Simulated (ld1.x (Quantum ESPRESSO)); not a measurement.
# Logarithmic derivatives: cerium, PAW

- Element: Ce
- Generator: ld1.x (Quantum ESPRESSO) 7.5
- Type: PAW
- Functional: LDA (PZ)
- Relativity: scalar-relativistic
- Frozen core: [Kr] 4d10 5s2
- Valence charge: 10
- Reference configuration: 4f1 5p6 5d0 6s0 6p0 (charge +3)
- Partial waves: 6s (bound, empty): rcut 2.15, rcutus 3.00 bohr; 6s channel at 1.9 Ry: rcut 2.15, rcutus 3.00 bohr; 5p (bound): rcut 2.50, rcutus 3.05 bohr; 6p (bound, empty): rcut 2.50, rcutus 3.05 bohr; 5d (bound, empty): rcut 2.30, rcutus 2.70 bohr; 5d channel at 0.1 Ry: rcut 2.30, rcutus 2.70 bohr; 4f (bound): rcut 1.15, rcutus 1.55 bohr; 4f channel at -1.5 Ry: rcut 1.15, rcutus 1.55 bohr
- Local potential: all-electron potential smoothed inside 2.35 bohr (lloc = -1)
- Core correction: Bessel-smoothed model core inside 1.40 bohr
- Augmentation charge: PSQ, inside the norm-conserving radii

The phase is arctan(r·u′/u) with u = r·R(r), unwrapped; energies in Ry, scanned from -5 to 5 Ry. A pole is an energy at which the radial function vanishes at the test radius. The pseudo phase is shifted by a multiple of π to meet the all-electron one at the reference energy, and phase errors are pseudo minus all-electron; the curves can meet again beyond the range given. Levels narrower than the energy grid can be missing from the lists of poles.

Q: For each channel, where are the poles, and over which energies does the pseudopotential scatter like the atom?

A:

```tsv
channel	radius (bohr)	reference energy (Ry)	poles, all-electron	poles, pseudo	unbroken range about the reference energy with phases within 0.05 rad	phase error 1 Ry above the reference energy (rad)
s	3.31	-1.52	-4.67, 0.22	0.18	-4.5 to 2.6	-0.005
p	3.31	-1.17	-3.29, 1.25	-3.30, 0.75, 4.67	below 0.6	-0.029
d	3.31	-1.75	-1.34, 3.12	-1.34, 3.33	below 4.7	+0.000
f	3.31	-2.13	-2.11, 0.98	-2.11, 1.00	below 2.5	+0.000
```

The ghost test of this file was not conclusive. Its overlap operator is not positive definite in a basis up to 400 Ry (lowest eigenvalue s -0.02, d -0.11), so the file is unfit for use: the generalised eigenproblem breaks down once the basis is large enough, and its test numbers describe a broken file.

Phases in the f channel:

```json
{"E (Ry)": "-5.00", "all-electron": "1.419", "pseudo": "1.419"}
{"E (Ry)": "-4.48", "all-electron": "1.408", "pseudo": "1.408"}
{"E (Ry)": "-3.96", "all-electron": "1.394", "pseudo": "1.394"}
{"E (Ry)": "-3.44", "all-electron": "1.375", "pseudo": "1.375"}
{"E (Ry)": "-2.92", "all-electron": "1.348", "pseudo": "1.348"}
{"E (Ry)": "-2.40", "all-electron": "1.288", "pseudo": "1.288"}
{"E (Ry)": "-1.88", "all-electron": "-1.824", "pseudo": "-1.824"}
{"E (Ry)": "-1.36", "all-electron": "-1.950", "pseudo": "-1.950"}
{"E (Ry)": "-0.84", "all-electron": "-2.247", "pseudo": "-2.246"}
{"E (Ry)": "-0.32", "all-electron": "-3.627", "pseudo": "-3.624"}
{"E (Ry)": "0.20", "all-electron": "-4.462", "pseudo": "-4.460"}
{"E (Ry)": "0.72", "all-electron": "-4.657", "pseudo": "-4.655"}
{"E (Ry)": "1.24", "all-electron": "-4.757", "pseudo": "-4.753"}
{"E (Ry)": "1.76", "all-electron": "-4.845", "pseudo": "-4.837"}
{"E (Ry)": "2.28", "all-electron": "-4.977", "pseudo": "-4.953"}
{"E (Ry)": "2.80", "all-electron": "-5.406", "pseudo": "-5.260"}
{"E (Ry)": "3.32", "all-electron": "-7.137", "pseudo": "-6.772"}
{"E (Ry)": "3.84", "all-electron": "-7.607", "pseudo": "-7.527"}
{"E (Ry)": "4.36", "all-electron": "-7.732", "pseudo": "-7.692"}
{"E (Ry)": "4.88", "all-electron": "-7.794", "pseudo": "-7.765"}
```

Cost: the run behind this took 1.6 s of wall time on one thread (processor not recorded).
